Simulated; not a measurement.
Ne, 10 electrons, occupied as [He] 2s1.75 2p6 3s0.25 (fractional occupations, a model configuration).

Method: non-relativistic Kohn-Sham, BP86, spin-unpolarised, spherical densities, point nucleus; computed with a radial shooting solver on a logarithmic mesh with Libxc functionals.

Energy parts (hartree):
part                      energy
total                 -128.63280
kinetic                128.33271
electron-nucleus      -309.23238
Hartree                 64.61919
exchange-correlation   -12.35231

Orbitals (lengths in bohr, moments of r in powers of bohr):
| orbital | occ. | eigenvalue (hartree) | <r^2> | <r> | <r^4> |
|---|---|---|---|---|---|
| 1s | 2 | -30.65919 | 0.03373 | 0.1581 | 0.002966 |
| 2s | 1.75 | -1.45743 | 0.9669 | 0.8910 | 1.882 |
| 2p | 6 | -0.61074 | 1.207 | 0.9527 | 3.924 |
| 3s | 0.25 | -0.04404 | 46.96 | 6.274 | 4056 |

The highest occupied level is 3s at -1.198 eV. The density falls to 0.001 e/bohr^3 at r = 2.97 bohr. Summed over all electrons, <r^2> = 20.74 bohr^2, which gives a Langevin (diamagnetic) susceptibility term of -16.4 x 10^-6 cm^3/mol. Virial ratio -V/T = 2.00234. The electron density at the nucleus is 619.3 e/bohr^3.

The run behind this took 0.07 s on one thread (processor not recorded).
